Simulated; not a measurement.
Task: The neptunium ion Np12+, configuration [Hg] 6p1. Calculated with a radial shooting solver on a logarithmic mesh with Libxc functionals: scalar-relativistic Kohn-Sham, LDA (Slater exchange, VWN5 correlation), spin-polarised, spherical densities, finite nucleus; open shells are filled with parallel spins first (spin-orbit coupling, left out, can overturn this in heavy ions); Fermi nuclear charge, rms radius 5.7436 fm. Some entries of the table are withheld. Estimate them.

orbital  occ.  eigenvalue (eV)  r(max) (bohr)
1s up       1        -119130.3       0.007980
1s down     1        -119130.3       0.007980
2s up       1        -22528.76        0.04755
2s down     1        -22528.72        0.04755
2p up       3        -18701.71        0.04072
2p down     3        -18701.65        0.04072
3s up       1        -5854.088         0.1347
3s down     1        -5854.038         0.1347
3p up       3        -4793.971         0.1376
3p down     3        -4793.917         0.1376
3d up       5        -3884.611         0.1125
3d down     5        -3884.560         0.1125
4s up       1        -1643.415         0.2995
4s down     1        -1643.340         0.2995
4p up       3        -1296.705         0.3205
4p down     3        -1296.625         0.3205
4d up       5        -951.9092         0.3234
4d down     5        -951.8238         0.3234
4f up       7        -588.4534         0.2797
4f down     7        -588.3669         0.2797
5s up       1        -512.6176         0.6184
5s down     1        -512.4352         0.6185
5p up       3        -402.7292         0.6859
5p down     3        -402.5166         0.6859
5d up       5        -286.9852         0.7680
5d down     5        -286.6583         0.7678
6s up       1        -214.1956          1.235
6s down     1        -213.0247          1.232
6p up       1        -178.4952          1.398
6p down     0        -177.1426          1.395
5f up       0        -175.9451         0.9240
5f down     0        -175.2673         0.9212
7s up       0              (1)          2.202
7s down     0              (2)          2.208

Result: 
(1) 7s up eigenvalue (eV): -118.1206
(2) 7s down eigenvalue (eV): -117.3084

Cost: the run behind this took 0.33 s on one thread (processor not recorded).
